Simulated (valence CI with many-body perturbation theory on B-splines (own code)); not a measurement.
## Pa58+: electric-dipole lines

Calculated by configuration interaction combined with many-body perturbation theory (CI+MBPT): five valence electrons over a frozen Dirac-Fock core [Ar] 3d10, radial functions for each j: 11 s, 11 p, 10 d, 8 f, 5 g, 2 h, with the one-electron correlation potential Σ1 (screened to all orders), the two-electron term Σ2, the three-electron term Σ3, Breit, model QED; selected single and double excitations, second order for the rest, scaled by the run's own slope (own B-spline code, finite nucleus).

The last digits are not significant, and no measured levels were compared; by estimate large intervals hold to a few tenths of a per cent, small ones and those within an open d or f shell to about a per cent. Among the levels kept, up to 2000 cm⁻¹ of a level comes from second order outside the variational space, and about a tenth of that is noise between levels of different J, which matters for small intervals.

Lines 101 to 150 of 584 in falling wavelength, among levels below 1056.9 eV, chosen from the strongest by gf and those to the six lowest levels. Wavelengths and rates use the calculated energies. Electric multipoles are in the length gauge with retardation, E1 and E2 with the static RPA response of the core. Weak lines are less certain than strong ones. Lines between different terms over intervals too small for the method are left out, as are lines whose strength nearly cancels. The highest levels of a list are the least certain.

Levels are named by their leading jj configuration (3d3/2^4 stands for four electrons in 3d with j = 3/2), which in mixed levels can hold well under half, so a name can repeat and another be missing. Letters in brackets count levels of one name in rising energy.

```
λ vac (nm)                               Upper                               Lower   A (s⁻¹)  S (a.u.)
     5.668  (4s 4p1/2^2 4d3/2 4d5/2) J=7/2 [b]  (4s 4p1/2^2 4p3/2 4d5/2) J=7/2 [a]  3.43e+10  2.47e-02
     5.636      (4s^2 4p1/2 4d3/2 4d5/2) J=9/2      (4s^2 4p1/2 4p3/2 4d5/2) J=9/2  4.09e+10  3.61e-02
     5.462      (4s^2 4p1/2 4d3/2 4f5/2) J=9/2      (4s^2 4p1/2 4d3/2 4d5/2) J=9/2  3.47e+10  2.79e-02
     5.425  (4s^2 4p1/2 4p3/2 4d3/2) J=3/2 [b]          (4s^2 4p1/2 4p3/2^2) J=1/2  5.38e+09  1.69e-03
     5.398  (4s^2 4p1/2 4p3/2 4d3/2) J=1/2 [b]          (4s^2 4p1/2 4p3/2^2) J=1/2  1.51e+09  2.34e-04
     5.351      (4s 4p1/2^2 4d3/2 4d5/2) J=9/2      (4s 4p1/2^2 4p3/2 4d5/2) J=9/2  6.09e+10  4.61e-02
     5.274  (4s^2 4p1/2 4p3/2 4d3/2) J=5/2 [b]          (4s^2 4p1/2 4p3/2^2) J=5/2  5.57e+09  2.42e-03
     5.221          (4s^2 4p1/2^2 4f5/2) J=5/2          (4s^2 4p1/2^2 4d5/2) J=5/2  1.71e+10  7.20e-03
     5.212  (4s^2 4p1/2 4p3/2 4d3/2) J=3/2 [b]          (4s^2 4p1/2 4p3/2^2) J=5/2  4.92e+09  1.37e-03
     5.118  (4s^2 4p1/2 4p3/2 4d3/2) J=5/2 [b]          (4s^2 4p1/2 4p3/2^2) J=3/2  1.19e+09  4.72e-04
     5.060  (4s^2 4p1/2 4p3/2 4d3/2) J=3/2 [b]          (4s^2 4p1/2 4p3/2^2) J=3/2  1.50e+09  3.83e-04
     5.037  (4s^2 4p1/2 4p3/2 4d3/2) J=1/2 [b]          (4s^2 4p1/2 4p3/2^2) J=3/2  3.30e+10  4.16e-03
     5.028  (4s^2 4p1/2 4p3/2 4f7/2) J=5/2 [a]  (4s^2 4p1/2 4p3/2 4d5/2) J=5/2 [b]  4.92e+10  1.85e-02
     5.026  (4s^2 4p1/2 4p3/2 4f7/2) J=7/2 [b]  (4s^2 4p1/2 4p3/2 4d5/2) J=7/2 [b]  4.67e+10  2.34e-02
     5.010  (4s 4p1/2^2 4p3/2 4f7/2) J=7/2 [b]  (4s 4p1/2^2 4p3/2 4d5/2) J=5/2 [b]  4.43e+10  2.20e-02
     4.987  (4s^2 4p1/2 4p3/2 4f7/2) J=9/2 [b]  (4s^2 4p1/2 4p3/2 4d5/2) J=7/2 [b]  3.44e+10  2.11e-02
     4.974      (4s 4p1/2^2 4p3/2 4f7/2) J=3/2      (4s 4p1/2^2 4p3/2 4d5/2) J=1/2  1.45e+11  3.51e-02
     4.947  (4s 4p1/2^2 4p3/2 4f7/2) J=7/2 [a]  (4s 4p1/2^2 4p3/2 4d5/2) J=7/2 [a]  6.14e+10  2.93e-02
     4.938      (4s^2 4p1/2 4p3/2 4f7/2) J=3/2      (4s^2 4p1/2 4p3/2 4d5/2) J=1/2  1.03e+11  2.45e-02
     4.917  (4s^2 4p1/2 4p3/2 4f7/2) J=5/2 [b]  (4s^2 4p1/2 4p3/2 4d5/2) J=3/2 [b]  1.27e+11  4.46e-02
     4.901  (4s 4p1/2^2 4p3/2 4f7/2) J=9/2 [a]  (4s 4p1/2^2 4p3/2 4d5/2) J=7/2 [a]  4.51e+10  2.62e-02
     4.849      (4s^2 4p1/2 4d3/2 4f7/2) J=9/2      (4s^2 4p1/2 4d3/2 4d5/2) J=9/2  4.87e+10  2.74e-02
     4.849  (4s 4p1/2^2 4p3/2 4f7/2) J=5/2 [b]  (4s 4p1/2^2 4p3/2 4d5/2) J=3/2 [b]  8.22e+10  2.78e-02
     4.820  (4s 4p1/2^2 4p3/2 4f7/2) J=5/2 [a]  (4s 4p1/2^2 4p3/2 4d5/2) J=3/2 [a]  1.96e+11  6.51e-02
     4.814  (4s 4p1/2^2 4p3/2 4f7/2) J=7/2 [a]  (4s 4p1/2^2 4p3/2 4d5/2) J=5/2 [a]  1.63e+11  7.17e-02
     4.814      (4s^2 4p1/2 4d3/2 4f7/2) J=5/2  (4s^2 4p1/2 4d3/2 4d5/2) J=3/2 [a]  2.05e+11  6.78e-02
     4.806      (4s^2 4p1/2 4d3/2 4f7/2) J=7/2      (4s^2 4p1/2 4d3/2 4d5/2) J=5/2  1.72e+11  7.53e-02
     4.796          (4s^2 4p1/2^2 4f7/2) J=7/2          (4s^2 4p1/2^2 4d5/2) J=5/2  3.43e+11  1.49e-01
     4.779      (4s^2 4p1/2 4d3/2 4f7/2) J=9/2  (4s^2 4p1/2 4d3/2 4d5/2) J=7/2 [a]  2.54e+11  1.37e-01
     4.775      (4s^2 4p1/2 4d3/2 4f7/2) J=3/2      (4s^2 4p1/2 4d3/2 4d5/2) J=1/2  2.67e+11  5.73e-02
     4.763      (4s^2 4p1/2 4d3/2 4f7/2) J=7/2  (4s^2 4p1/2 4d3/2 4d5/2) J=7/2 [a]  1.13e+11  4.81e-02
     4.759  (4s 4p1/2^2 4p3/2 4f7/2) J=7/2 [b]  (4s 4p1/2^2 4p3/2 4d5/2) J=7/2 [b]  8.13e+10  3.46e-02
     4.747     (4s^2 4p1/2 4d3/2 4f7/2) J=11/2      (4s^2 4p1/2 4d3/2 4d5/2) J=9/2  2.33e+11  1.48e-01
     4.742  (4s^2 4p1/2 4d3/2 4f5/2) J=7/2 [b]      (4s^2 4p1/2 4d3/2 4d5/2) J=5/2  5.95e+10  2.51e-02
     4.742      (4s^2 4p1/2 4d3/2 4f7/2) J=5/2      (4s^2 4p1/2 4d3/2 4d5/2) J=5/2  1.43e+11  4.51e-02
     4.741      (4s^2 4p1/2 4d3/2 4f7/2) J=3/2  (4s^2 4p1/2 4d3/2 4d5/2) J=3/2 [a]  1.66e+11  3.49e-02
     4.734  (4s^2 4p1/2 4p3/2 4f7/2) J=7/2 [b]  (4s^2 4p1/2 4p3/2 4d5/2) J=5/2 [a]  2.58e+11  1.08e-01
     4.733  (4s 4p1/2^2 4p3/2 4f7/2) J=9/2 [b]  (4s 4p1/2^2 4p3/2 4d5/2) J=7/2 [b]  2.00e+11  1.05e-01
     4.718  (4s^2 4p1/2 4p3/2 4f7/2) J=5/2 [a]  (4s^2 4p1/2 4p3/2 4d5/2) J=3/2 [a]  3.63e+11  1.13e-01
     4.703  (4s^2 4p1/2 4p3/2 4f7/2) J=7/2 [a]  (4s^2 4p1/2 4p3/2 4d5/2) J=7/2 [a]  5.63e+10  2.31e-02
     4.702      (4s 4p1/2^2 4p3/2 4f7/2) J=3/2  (4s 4p1/2^2 4p3/2 4d5/2) J=3/2 [a]  2.15e+11  4.41e-02
     4.672  (4s 4p1/2^2 4p3/2 4f7/2) J=5/2 [a]  (4s 4p1/2^2 4p3/2 4d5/2) J=5/2 [a]  1.44e+11  4.34e-02
     4.669  (4s 4p1/2^2 4p3/2 4f5/2) J=7/2 [b]  (4s 4p1/2^2 4p3/2 4d5/2) J=5/2 [a]  6.25e+10  2.51e-02
     4.647     (4s^2 4p1/2 4p3/2 4f7/2) J=11/2      (4s^2 4p1/2 4p3/2 4d5/2) J=9/2  4.13e+11  2.45e-01
     4.641  (4s^2 4p1/2 4p3/2 4d5/2) J=3/2 [a]          (4s^2 4p1/2 4p3/2^2) J=1/2  4.39e+09  8.66e-04
     4.639  (4s^2 4p1/2 4p3/2 4f7/2) J=9/2 [b]      (4s^2 4p1/2 4p3/2 4d5/2) J=9/2  1.69e+11  8.31e-02
     4.636  (4s^2 4p1/2 4p3/2 4d5/2) J=7/2 [a]          (4s^2 4p1/2 4p3/2^2) J=5/2  1.83e+09  7.20e-04
     4.616     (4s 4p1/2^2 4p3/2 4f7/2) J=11/2      (4s 4p1/2^2 4p3/2 4d5/2) J=9/2  3.91e+11  2.28e-01
     4.607  (4s 4p1/2^2 4d3/2 4d5/2) J=7/2 [b]  (4s 4p1/2^2 4p3/2 4d3/2) J=5/2 [b]  1.54e+11  5.95e-02
     4.601  (4s^2 4p1/2 4p3/2 4f7/2) J=9/2 [a]  (4s^2 4p1/2 4p3/2 4d5/2) J=7/2 [a]  4.69e+11  2.26e-01
```

Cost: the run behind this needed 9.3 min of wall time on one thread of Arm Neoverse N1. The host was shared, so the time is rough.
